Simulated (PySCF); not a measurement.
Isomers of CH2B2O. All species are isolated molecules in the gas phase. One relaxed conformer stands for each flexible species; it need not be the lowest. The neutral parents are closed-shell singlets. In `BB=C=O` the PBE HOMO (-5.64 eV) and LUMO (-5.17 eV) lie close together, so a triplet, which was not tried here, may be its ground state. Strings in code marks are SMILES.

Quantity: vertical ionisation energy (energy after one electron is removed minus that of the parent at the parent's geometry), in eV.

Level 1: B3LYP/6-31G* // r2SCAN-D4/def2-TZVP (PySCF)
Level 2: PBE/6-31G* // r2SCAN-D4/def2-TZVP (PySCF)
Level 3: minus the HOMO energy of PBE-D3(BJ)/def2-TZVP // r2SCAN-D4/def2-TZVP (PySCF)
Level 4: minus the HOMO energy of r2SCAN-D4/def2-TZVP (PySCF)

```csv
species,level 2,level 3,level 4
`[H]/B=C\B=O`,9.80,6.72,6.93
`BB=C=O`,8.61,5.64,5.80
`OB1B=C1`,9.73,6.55,6.79
`[H]/B=C1\BO1`,8.61,5.35,5.50
`B=C=BO`,8.95,5.86,6.02
```

Problem. What does level 1 give for each?

Solution. 
- `[H]/B=C\B=O`: 9.90
- `BB=C=O`: 8.66
- `OB1B=C1`: 9.86
- `[H]/B=C1\BO1`: 8.62
- `B=C=BO`: 8.87
